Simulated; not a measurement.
Values are calculated unless marked as measured or tabulated.
Problem. Excited configurations of the protactinium ion Pa3+: one electron is placed in a higher orbital outside [Rn] 5f1. The ground configuration is [Rn] 5f2. Code: a radial shooting solver on a logarithmic mesh with Libxc functionals. Model: Dirac Kohn-Sham, PBE, spin-unpolarised, spherical densities, point nucleus; open shells are shared between the two j in proportion to 2j + 1. Excitation = E - E(ground); binding = E(ion) - E, where the ion is the core of charge +4; n* = 4/sqrt(2 binding) in atomic units, and the quantum defect is n - n*. Eigenvalue and <r> are those of j = l + 1/2.

| outer orbital | excitation (eV) | binding (eV) | n* | quantum defect | eigenvalue (eV) | <r> (bohr) |
|---|---|---|---|---|---|---|
| 6f | 17.471 | 13.303 | 4.045 | 1.955 | -11.164 | 4.741 |
| 7s | 4.280 | 26.494 | 2.866 | 4.134 | -23.199 | 3.252 |
| 7p | 10.139 | 20.635 | 3.248 | 3.752 | -17.412 | 4.039 |
| 7d | 16.583 | 14.191 | 3.917 | 3.083 | -12.344 | 5.306 |
| 7f | 21.991 | 8.783 | 4.978 | 2.022 | -7.637 | 8.064 |

Estimate the row for 6d.

Solution. excitation (eV) 3.170; binding (eV) 27.604; n* 2.808; quantum defect 3.192; eigenvalue (eV) -22.912; <r> (bohr) 2.561. The Delta-SCF ionisation energy is 30.774 eV (NIST Atomic Spectra Database: 30.9 eV, semi-empirical). Self-interaction in the functional shifts the binding energies and quantum defects, so they are the method's values and not measured ones. Spin polarisation and multiplet splitting are left out, so open shells lie too high by an amount that depends on their filling. Sharing an open shell by 2j + 1 raises it above the true ground level by a part of the spin-orbit splitting, which enters the differences from NIST.

Beside tabulated values, note that spin-unpolarised runs miss the spin-polarisation part of the exchange energy of open shells.

Cost: 8 timed runs behind this needed 0.2 to 0.22 s of wall time each (median 0.22 s), on one thread (processor not recorded).
